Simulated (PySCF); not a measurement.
C6H6N (charge -1).
Cartesian coordinates in Å at the GFN2-xTB level; atoms count from 1:
```
atom  x, y, z in Å
C1     2.5739   -0.0177   -0.1229
N2     1.5542    0.7399   -0.2303
C3     0.2702    0.3269   -0.0835
C4    -0.8244    1.2167   -0.2235
C5    -1.9860    0.5078   -0.0162
C6    -1.6432   -0.8323    0.2574
C7    -0.2722   -0.9509    0.2180
H8     3.5567    0.4249   -0.2603
H9     2.5637   -1.0933    0.0972
H10   -0.7418    2.2688   -0.4545
H11   -2.9956    0.9001   -0.0529
H12   -2.3481   -1.6302    0.4635
H13    0.2883   -1.8602    0.3904
```

The geometry is computed with GFN2-xTB (gas phase).

Masses are those of the commonest isotopes; rigid-rotor values at the optimised geometry. The values belong to one conformer with, in the numbering `[CH2:1]=[N:2][c-:3]1[cH:4][cH:5][cH:6][cH:7]1`, C1–N2–C3–C4 180°.

Question: What are A, B and C (MHz)?

Answer: Ia = 63.04, Ib = 238.97, Ic = 302.01 u·Å²; 505379 MHz·u·Å²/I gives A = 8017, B = 2115, C = 1673 MHz.

Question: Classify the top.

Answer: An asymmetric top. Ray's parameter κ = (2B − A − C)/(A − C) = -0.861; −1 is the prolate and +1 the oblate limit.

Question: Is it planar, by Δ = Ic − Ia − Ib?

Answer: Planar: Δ = Ic − Ia − Ib = 0.00 u·Å². For a rigid frame Δ = −2 Σ m c², so it vanishes when all atoms lie in the ab plane; here none is more than 0.01 Å from it.

Question: List the rotational levels J(Ka,Kc) to J = 4 (K).

Answer: Above 0(0,0), as E/k:
J = 1: 1(0,1) 0.182, 1(1,1) 0.465, 1(1,0) 0.486
J = 2: 2(0,2) 0.544, 2(1,2) 0.807, 2(1,1) 0.871, 2(2,1) 1.721, 2(2,0) 1.722
J = 3: 3(0,3) 1.085, 3(1,3) 1.320, 3(1,2) 1.447, 3(2,2) 2.266, 3(2,1) 2.272, 3(3,1) 3.736, 3(3,0) 3.736
J = 4: 4(0,4) 1.801, 4(1,4) 2.003, 4(1,3) 2.215, 4(2,3) 2.992, 4(2,2) 3.009, 4(3,2) 4.465, 4(3,1) 4.466, 4(4,1) 6.520, 4(4,0) 6.520
Those of J = 1 are B + C, A + C and A + B.

Stationary, but not proved a minimum. These are rigid-rotor constants of the computed structure; measured ground-state constants (B0) also hold zero-point vibration.

Cost: the TDDFT wB97X-D/def2-SVPD run behind this (13 atoms in its input) took 24 s (wall time) on one thread (processor not recorded).
